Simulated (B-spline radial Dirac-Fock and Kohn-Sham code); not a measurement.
## Relativistic shifts of the levels of Rf⁴⁺

System: Rf⁴⁺ in the configuration 1s2 2s2 2p6 3s2 3p6 3d10 4s2 4p6 4d10 4f14 5s2 5p6 5d10 5f14 6s2 6p6 (predicted ground configuration).

Both columns are ΔSCF binding energies of the configuration average from a radial finite-basis atomic code: non-relativistic Hartree-Fock with a point nucleus, and Dirac-Fock with a finite nucleus and the Coulomb interaction alone, averaged over the two j levels with weights 2j+1.

| shell | Hartree-Fock (eV) | Dirac-Fock (eV) | shift (eV) | shift (%) |
| --- | --- | --- | --- | --- |
| 1s | 130309.0 | 157990.6 | +27681.56 | +21.24 |
| 2s | 23354.2 | 31194.7 | +7840.48 | +33.57 |
| 2p | 22661.3 | 25402.5 | +2741.22 | +12.10 |
| 3s | 6215.3 | 8275.9 | +2060.63 | +33.15 |
| 3p | 5868.3 | 6668.9 | +800.65 | +13.64 |
| 3d | 5226.3 | 5198.3 | -28.03 | -0.54 |
| 4s | 1732.4 | 2325.5 | +593.02 | +34.23 |
| 4p | 1564.0 | 1789.2 | +225.26 | +14.40 |
| 4d | 1250.2 | 1241.1 | -9.05 | -0.72 |
| 4f | 809.8 | 748.4 | -61.43 | -7.59 |
| 5s | 434.9 | 595.1 | +160.25 | +36.85 |
| 5p | 363.0 | 418.0 | +55.00 | +15.15 |
| 5d | 234.0 | 227.5 | -6.58 | -2.81 |
| 5f | 75.26 | 62.28 | -12.99 | -17.26 |
| 6s | 96.26 | 127.5 | +31.27 | +32.48 |
| 6p | 72.43 | 80.43 | +8.00 | +11.04 |

Relativity binds 1s, 2s, 2p, 3s, 3p, 4s, 4p, 5s, 5p, 6s, 6p more strongly, among those listed most of all 5s in relative terms, and 3d, 4d, 4f, 5d, 5f more weakly, because the contracted s and p shells screen the nucleus better.

Values without a named source are computed, but for edge energies of neutral atoms, which are taken from tables.
